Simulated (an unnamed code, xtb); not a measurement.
# C5H2ClN: which of two isomers lies lower

Structure I is `C=C(Cl)C#CC#N`, a singlet and structure II is `N#CC#C/C=C\Cl`, a singlet. Both are isolated molecules in the gas phase, relaxed with B3LYP/def2-SVP.

Quicker runs give these differences E(II) − E(I): GFN2-xTB −2.8 kJ/mol; HF/STO-3G −1.7 kJ/mol (at GFN2-xTB geometries); r2SCAN-D4/def2-SVP −16.3 kJ/mol (at GFN2-xTB geometries).

Q: Estimate E(II) − E(I) at the level CCSD(T)/def2-SVP + ΔMP2/def2-TZVPP.

A: Calculated at CCSD(T)/def2-SVP + ΔMP2/def2-TZVPP: E(II) − E(I) = −10.5 kJ/mol, so structure II lies lower.

Level by level:

| level | geometry | E(II) − E(I) (kJ/mol) | departure from the last row (kJ/mol) | job, with rough time for the two |
| --- | --- | --- | --- | --- |
| GFN2-xTB | GFN2-xTB | −2.8 | +7.7 | optimisation |
| HF/STO-3G | GFN2-xTB | −1.7 | +8.8 | single point, 0.78 s |
| r2SCAN-D4/def2-SVP | GFN2-xTB | −16.3 | −5.8 | single point, 4.9 s |
| B3LYP/def2-SVP | B3LYP/def2-SVP | −14.7 | −4.3 | optimisation, 72 s |
| HF/def2-SVP | B3LYP/def2-SVP | −12.7 | −2.3 | part of the CCSD(T) run |
| MP2/def2-SVP | B3LYP/def2-SVP | −10.5 | −0.1 | part of the CCSD(T) run |
| CCSD(T)/def2-SVP | B3LYP/def2-SVP | −8.9 | +1.6 | single point |
| CCSD(T)/def2-SVP + ΔMP2/def2-TZVPP | B3LYP/def2-SVP | −10.5 |  | single point, 54 s |

As drawn, both hold the same kinds of bond in the same numbers.

HF/STO-3G finds them nearly level. The largest departure from CCSD(T)/def2-SVP + ΔMP2/def2-TZVPP is that of HF/STO-3G, 8.8 kJ/mol. The last row adds to CCSD(T) the change of the MP2 difference between the two basis sets, here −1.6 kJ/mol.

With thermal terms from frequencies at re-optimised GFN2-xTB minima (ideal gas, soft modes damped towards free rotors, one conformer each, 298.15 K, 1 atm): on the last row, ΔE + ΔZPE = −9.9, ΔH = −10.2, ΔG = −10.1 kJ/mol.

The correlated steps freeze 11 core orbitals. Run with the unnamed code, xtb 6.7.1; the last row on 2 threads of Intel(R) Xeon(R) Platinum 8175M CPU @ 2.50GHz (Skylake/Cascade Lake) on a shared host.
